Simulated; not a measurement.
Reactions of CH7NSSi, SMILES `C[SiH](N)S`.

Gas-phase electronic energies from the program, PBE0-D4/def2-TZVP geometries. CCSD(T)/CBS is the MP2 limit (def2-TZVPP, def2-QZVPP) plus CCSD(T) − MP2 in def2-TZVPP, frozen cores. This one scheme is used for every species. Functionals use def2-TZVPP. B3LYP here is the variant with VWN-RPA as its local correlation; programs differ in this. Elements past krypton have def2 core potentials. For Se, Sn outer-core shells are correlated without core-valence functions, which leaves a few kJ/mol of doubt a bond. Scalar relativity is left out up to krypton. One conformer a species, not always the lowest.

```
                                                   reaction  HF/CBS(def2) (kJ/mol)  B3LYP-D4 (kJ/mol)  MP2/CBS(def2) (kJ/mol)  CCSD(T)/CBS(def2) (kJ/mol)
        `C[SiH](N)S` + `N[SiH3]` → `C[SiH](S)N[SiH3]` + NH₃                     -7                -17                     -17                         -17
                    `C[SiH](N)S` + H₂O → `C[SiH](O)S` + NH₃                    -55                -51                     -47                         -48
          `C[SiH](N)S` + `NC[SeH]` → `C[Se]CN` + `N[SiH2]S`                     37                 34                      36                          37
`C[SiH](N)S` + `[OH][Sn][OH]` → `C[O][Sn][OH]` + `N[SiH2]S`                     95                101                     118                         111
                 `C[SiH](N)S` + CH₃SH → `CS[SiH](C)S` + NH₃                      9                -14                     -20                         -15
              `C[SiH](N)S` + `N#CN` → `C[SiH](N)NC#N` + H₂S                    -18                -13                     -11                         -13
```

Largest T1 diagnostic: 0.018, for `[OH][Sn][OH]`.

Wall times of runs on species here (3 to 14 atoms): PBE0-D4/def2-TZVPP single point (16 runs), 0.2 to 4.8 s each on 2 to 4 threads, plus one NVIDIA H100 GPU for one of the runs; PBE0-D4/def2-TZVP vibrational analysis (12 runs), 0.8 s to 4 min each on 2 to 4 threads. They ran on various AMD EPYC, Arm Neoverse and Intel Xeon processors (where recorded). Some hosts and some GPUs were shared, and the program was a development build.
